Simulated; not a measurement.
Reactions of CH8InNSi (`C[SiH](N)[InH2]`).

Gas-phase electronic energies from the program, PBE0-D4/def2-TZVP geometries. CCSD(T)/CBS adds triple-zeta CCSD(T) − MP2 to the extrapolated MP2 energy (def2 sets, frozen cores). This one scheme is used for every species. def2 core potentials past Kr. For Br, In outer-core shells are correlated without core-valence functions, which leaves a few kJ/mol of doubt a bond. Scalar relativity is left out up to krypton. One conformer a species, not always the lowest. Close contacts that the SMILES don't draw, and that count in the energies: In···N 2.55 Å in `C[C](=N)[InH2]`.

**Question.** Order these by ΔE at CCSD(T)/CBS, lowest first. (An estimate is asked.)
A. `C[SiH](N)[InH2]` + `CCCCCl` → `CCC[CH](Cl)[InH2]` + `C[SiH2]N`
B. `C[SiH](N)[InH2]` + `B[SiH2]Br` → `B[SiH2][SiH](C)N` + `[Br][InH2]`
C. `C[SiH](N)[InH2]` + `CC(=N)O` → `C[C](=N)[InH2]` + `C[SiH](N)O`
D. `C[SiH](N)[InH2]` + `[NH2][Al]([OH])[F]` → `C[NH][Al]([OH])[F]` + `N[SiH2][InH2]`
E. `C[SiH](N)[InH2]` + `C[N](C)[AlH2]` → `C[SiH](N)[AlH2]` + `C[N](C)[InH2]`
F. `C[SiH](N)[InH2]` + `CB[SiH2]C` → `N[SiH2][InH2]` + `CB[SiH2]CC`
G. `C[SiH](N)[InH2]` + `[SiH3]N[SiH3]` → `[SiH3][N]([SiH3])[InH2]` + `C[SiH2]N`
H. `C[SiH](N)[InH2]` + `C=C(F)CS` → `C=C(F)[CH2][InH2]` + `C[SiH](N)S`

**Answer.** H (-99.0 kJ/mol), C (-79.4 kJ/mol), B (-44.2 kJ/mol), G (-32.6 kJ/mol), A (+34.2 kJ/mol), F (+54.1 kJ/mol), D (+85.3 kJ/mol), E (+101.5 kJ/mol).

Largest T1 diagnostic: 0.017, for `C[N](C)[InH2]`.

Wall times of runs on species here (4 to 16 atoms): PBE0-D4/def2-TZVP relaxation (23 runs), 8 s to 2.3 min each on 2 to 4 threads, plus one NVIDIA H100 GPU for one of the runs; PBE0-D4/def2-TZVP vibrational analysis (17 runs), 12 s to 5.2 min each on 2 to 4 threads, plus one NVIDIA H100 GPU for one of the runs. They ran on various AMD EPYC, Arm Neoverse and Intel Xeon processors (where recorded). Some hosts and some GPUs were shared, and the program was a development build.
